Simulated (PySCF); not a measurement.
How methods differ on the ionisation energy of Am⁵⁵⁺

Am⁵⁵⁺ [Kr] 4d4 [4d3/2^4, M_J = 0] → Am⁵⁶⁺ [Kr] 4d3 [4d3/2^3, M_J = 3/2], as a difference of total energies. Computed with PySCF 2.14 in an even-tempered Gaussian basis (16 s from 8.9 bohr⁻², ratio 2.8; 14 p from 12 bohr⁻², ratio 2.8; 9 d from 12 bohr⁻², ratio 2.8; 3 f from 44 bohr⁻², ratio 3), with the two-component X2C-1e Hamiltonian. Correlated levels: [Ar] 3d10 frozen; the 90 highest virtual spinors dropped. "Screened" scales the spin-orbit matrix elements by Boettger's factors to mimic the two-electron term; Breit and QED terms are absent.

```
                    method  ionisation energy (eV)
           GHF (spin-free)                  3368.1
          GMP2 (spin-free)                  3368.0
 GHF (screened spin-orbit)                  3403.4
GMP2 (screened spin-orbit)                  3403.8
```

Breit and QED terms and the two-electron picture change are absent.

The spin-free rows relax to the high-spin LS determinant and lack the spin-orbit shift.

The labels give the starting determinants; with spin-orbit coupling the two ends relaxed to ⟨J²⟩ = 0.00, ⟨L²⟩ = 2.65, ⟨S²⟩ = 2.65 and ⟨J²⟩ = 3.75, ⟨L²⟩ = 7.65, ⟨S²⟩ = 2.24.

For comparison: 3402 ± 5 eV (theoretical estimate listed by NIST; NIST Atomic Spectra Database, ionization energies).
